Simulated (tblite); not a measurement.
Species: C6H16N2Si.
Structure used (GFN2-xTB), in Å, numbered top down from 1:
```xyz
25
C6H16N2Si angstrom
C      3.5428    0.7854    0.2045
C      2.2521    0.5759    0.3824
C      1.2888    0.2087   -0.7068
N      0.4774   -0.9346   -0.3426
C      1.2469   -2.1488   -0.2680
Si    -1.2053   -0.9854   -0.6922
N     -1.8369    0.5322   -0.1858
C     -3.0735    1.0373   -0.7183
C     -1.5685    1.0457    1.1348
H      4.0018    0.6976   -0.7674
H      4.1964    1.0631    1.0145
H      1.8113    0.6629    1.3671
H      0.6168    1.0527   -0.8820
H      1.8433    0.0111   -1.6362
H      1.6641   -2.4234   -1.2457
H      0.6144   -2.9627    0.0746
H      2.0773   -2.0246    0.4318
H     -1.5779   -1.0768   -2.1128
H     -1.6876   -2.1747    0.0267
H     -3.9351    0.7278   -0.1123
H     -3.2169    0.6696   -1.7301
H     -3.0509    2.1313   -0.7387
H     -1.4606    2.1350    1.0989
H     -2.3818    0.8086    1.8325
H     -0.6493    0.6102    1.5137
```

Level: GFN2-xTB in tblite, geometry and Hessian alike; calculated harmonic values, unscaled, isolated species. This tight-binding method is rough: wavenumbers can miss measured ones by several per cent, in bad cases by 10 to 20. Modes of hydrogen on silicon can be 10 to 20 % off. One conformer, not necessarily the lowest.

Harmonic wavenumbers (cm⁻¹): 50.4, 51.9, 66.1, 71.1, 124.5, 162.1, 171.5, 199.5, 209.0, 249.4, 277.7, 302.3, 326.6, 378.6, 402.2, 429.8, 533.4, 596.0, 622.9, 690.5, 747.4, 807.9, 809.7, 894.8, 924.2, 958.7, 1022.5, 1037.5, 1044.5, 1056.0, 1092.5, 1101.3, 1118.7, 1129.9, 1176.2, 1202.3, 1212.4, 1269.1, 1306.8, 1308.7, 1326.0, 1412.5, 1416.7, 1421.6, 1426.6, 1454.1, 1481.1, 1487.1, 1489.8, 1503.3, 1508.8, 1513.2, 1715.0, 2162.1, 2203.0, 2856.7, 2877.6, 2880.6, 2884.3, 2931.7, 2941.1, 2955.0, 2959.3, 3039.6, 3041.5, 3050.5, 3056.0, 3092.5, 3117.5.

A = 2168, B = 797.8, C = 653.8 MHz; mass 144.108 u (most abundant isotopes); point group C1, symmetry number 1.

Problem. What is the zero-point energy?

Solution. Half the sum of the wavenumbers: 46171 cm⁻¹ = 552.33 kJ/mol.

Problem. Entropy at 298.15 K, 1 bar (ideal gas, RRHO, classical rotation)?

Solution. Translation 170.85, rotation 125.65, vibration 178.54: S = 475.0 J/(mol K).

Problem. And Cp and H(298.15 K) − H(0)?

Solution. Cp = 202.70 J/(mol K), of which vibrations give 169.44 (their classical limit is 69 R = 573.7); H(298.15 K) − H(0) = 37.09 kJ/mol without the zero-point energy, 27.17 from vibrations.

Problem. Blend soft modes into free rotors: weight 1/[1 + (100 cm⁻¹/ν̃)⁴] for the oscillator and the rest for a rotor with moment μB/(μ + B), μ = h/(8π²ν), B = 10⁻⁴⁴ kg m². What vibrational entropy results?

Solution. 161.65 J/(mol K) in place of 178.54, which changes −T·S at 298.15 K by +5.03 kJ/mol.

Problem. What must be added to the electronic energy to get the Gibbs energy at 298.15 K and 1 bar?

Solution. ZPE + [H(298.15 K) − H(0)] − T·S = 552.33 + 37.09 − 141.63 = 447.79 kJ/mol.

Hindered rotation and anharmonicity are outside this model. Other conformers, if any are populated, would add a mixing term that is left out. The structure is chiral; the term R ln 2 for an equal mix with its mirror image is left out.

Timing: the GFN2-xTB harmonic vibrations run behind this (25 atoms in its input) needed 1.3 s (wall time) on one thread of Arm Neoverse V1. The host was shared, so the time is rough.
